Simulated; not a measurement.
Valence configurations of the nobelium ion No+ (all share [Rn]). Method: non-relativistic Kohn-Sham, LDA (Slater exchange, Perdew-Wang correlation), spin-polarised, spherical densities, point nucleus; open shells are filled with parallel spins first (spin-orbit coupling, left out, can overturn this in heavy ions); relativity is left out, which matters for an element this heavy; computed with a radial shooting solver on a logarithmic mesh with Libxc functionals. Energies are relative to 5f14 7s1; eigenvalues in eV for spin up.

| valence | E (eV) | moment (Bohr magnetons) | e(5f) | e(6d) | e(7p) | e(7s) |
|---|---|---|---|---|---|---|
| 5f14 7s1 | 0.000 | 1 | -21.972 | - | - | -8.474 |
| 5f14 6d0.5 7s0.5 | 0.319 | 1 | -20.789 | -7.204 | - | -7.944 |
| 5f14 6d1 | 0.731 | 1 | -19.655 | -6.468 | - | - |
| 5f13.5 6d0.5 7s1 | 7.471 | 2 | -25.067 | -8.821 | - | -8.858 |
| 5f13.5 7s1.5 | 7.846 | 1 | -26.399 | - | - | -9.161 |
| 5f13 6d1 7s1 | 15.880 | 3 | -28.110 | -9.636 | - | -9.175 |
| 5f13 7s2 | 17.281 | 1 | -30.879 | - | - | -9.780 |
| 5f13 7s1 7p1 | 19.984 | 3 | -31.799 | - | -7.354 | -10.689 |
| 5f12.5 6d1.5 7s1 | 25.225 | 4 | -31.126 | -10.406 | - | -9.445 |
| 5f12 6d2 7s1 | 35.506 | 5 | -34.127 | -11.144 | - | -9.680 |

NIST lists [Rn] 5f14 7s1 as the ground configuration; this level of theory agrees among the configurations tried. The energies are those of spherical high-spin densities, not of single terms. Relativity is left out, which favours d and f over s occupation in heavy atoms.

Cost: 10 timed runs behind this needed 0.27 to 0.28 s of wall time each (median 0.28 s), on one thread (processor not recorded).
